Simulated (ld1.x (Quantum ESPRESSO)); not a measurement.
## Sr (Z = 38): TM pseudisation with revPBE, scalar-relativistic reference atom.

ld1.x (Quantum ESPRESSO) 7.5 input, shortened:

```
&input
   title='Sr', zed=38., rel=1, dft='REVPBE', iswitch=3,
   config='[Kr] 4d0.5 4f-2 5s1.5 5p0'
 /
 &inputp
   pseudotype=2, tm=.true., lloc=-1, rcloc=1.90,
   nlcc=.true., new_core_ps=.true., rcore=1.15
 /
4
4S  1  0   2.00   0.00  1.55  1.55  0.0
4P  2  1   6.00   0.00  2.10  2.10  0.0
4D  3  2   0.50   0.00  2.35  2.35  0.0
4F  4  3  -2.00   0.20  2.45  2.45  0.0
 &test
   configts(1)='4s2 4p6 4d0.5 5s1.5 5p0'
 /
```

Occupied shells without a wave of their own: 5s. They enter only through the test configuration that unscreens the potential, and ld1.x also counts them in the model core charge.

All-electron outer shells of the reference configuration (revPBE, scalar-relativistic, ld1.x):

```
shell  level (eV)  outermost node (bohr)  outermost maximum (bohr)
   3p     -255.60                   0.19                      0.43
   3d     -127.41                      –                      0.38
   4s      -40.34                   0.59                      1.19
   4p      -22.32                   0.61                      1.33
   5s       -3.33                   1.66                      3.81
   5p       -1.23                   1.97                      4.95
   4d       -1.01                   0.65                      2.14
```

(1) Estimate the cutoffs (Ry, on a coarse ladder) from which the occupation-weighted sum of valence levels, in a spherical-Bessel basis at the reference potential, stays within 10 and 1 mRy of its value at 400 Ry.

(2) Does the potential have ghost states?

(3) Which valence shell sets the plane-wave cutoff?

(4) Tests: 4s2 4p6 4d0 5s2 5p0; 4s2 4p6 4d0 5s1 5p0; 4s2 4p6 4d0 5s0 5p0; 4s2 4p6 4d1 5s0 5p0; 4s2 4p6 4d0 5s0 5p2; 4s2 4p6 4d1 5s1 5p0; 4s2 4p6 4d0 5s1.5 5p0. Which has the largest error in its energy relative to the reference configuration, and how large is it?

Answers

(1) 50 Ry and 90 Ry.

(2) No extra level below or beside the all-electron valence levels (s, p, d, f tested).

(3) 4s: its level needs 70 Ry to come within 1 mRy, against 45 Ry for 5s.

(4) 4s2 4p6 4d0 5s0 5p0, with -428 meV (all-electron minus pseudo) on +15.58 eV.

ld1.x takes every shell without a wave as core, so the model core holds the 5s electrons as well and exchange and correlation see them twice. This cancels in the reference configuration, but the file is broken for other ones, and its errors say nothing about a proper core correction.

Time and hardware: the calculation behind this needed 2.5 s (wall time) on one thread (processor not recorded).
